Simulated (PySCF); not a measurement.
Ge(H)2(Cl)(Et) (C2H7ClGe), SMILES C[CH2][GeH2][Cl]. Atoms are numbered in the order given.

```xyz
11

Ge     0.3127     0.6700    -0.0761
Cl     1.2969    -1.2282     0.3309
C     -1.4866     0.2510    -0.6972
C     -2.2906    -0.5759     0.2967
H      0.3105     1.4472     1.2525
H      1.1622     1.3903    -1.1369
H     -1.9826     1.2116    -0.9196
H     -1.3784    -0.2763    -1.6588
H     -2.4384    -0.0387     1.2469
H     -3.2871    -0.8236    -0.1008
H     -1.7778    -1.5216     0.5297
```
Charge 0, spin multiplicity 1.

Geometry optimised at PBE0-D3(BJ)/def2-SVP. The values are those of a single conformer.

The numbers are results of PBE/def2-TZVP (PySCF), not measurements.

ESP charges are fitted to the potential on shells at 1.4 to 2.0 van der Waals radii. Atomic charges (e):

| atom | Mulliken | meta-Löwdin | Löwdin | IAO | ESP fit |
|---|---|---|---|---|---|
| Ge1 | 0.31 | 0.54 | 0.19 | 0.65 | 0.16 |
| Cl2 | -0.32 | -0.32 | 0.07 | -0.33 | -0.20 |
| C3 | -0.28 | -0.39 | … | -0.50 | 0.02 |
| C4 | -0.36 | -0.34 | -0.34 | -0.42 | -0.33 |
| H5 | 0.00 | -0.05 | -0.05 | -0.08 | -0.01 |
| H6 | 0.01 | -0.05 | -0.05 | -0.08 | -0.03 |
| H7 | 0.12 | 0.12 | … | 0.15 | 0.05 |
| H8 | 0.13 | 0.13 | … | 0.16 | 0.05 |
| H9 | 0.12 | 0.11 | … | 0.14 | 0.10 |
| H10 | 0.12 | 0.12 | … | 0.15 | 0.09 |
| H11 | 0.14 | 0.12 | … | 0.15 | 0.10 |

Q: Fill in the missing entries. (An estimate is asked for; the answer gives what the named calculation found.)

A: 
- C3, Löwdin: -0.47
- H7, Löwdin: 0.14
- H8, Löwdin: 0.14
- H9, Löwdin: 0.12
- H10, Löwdin: 0.12
- H11, Löwdin: 0.13
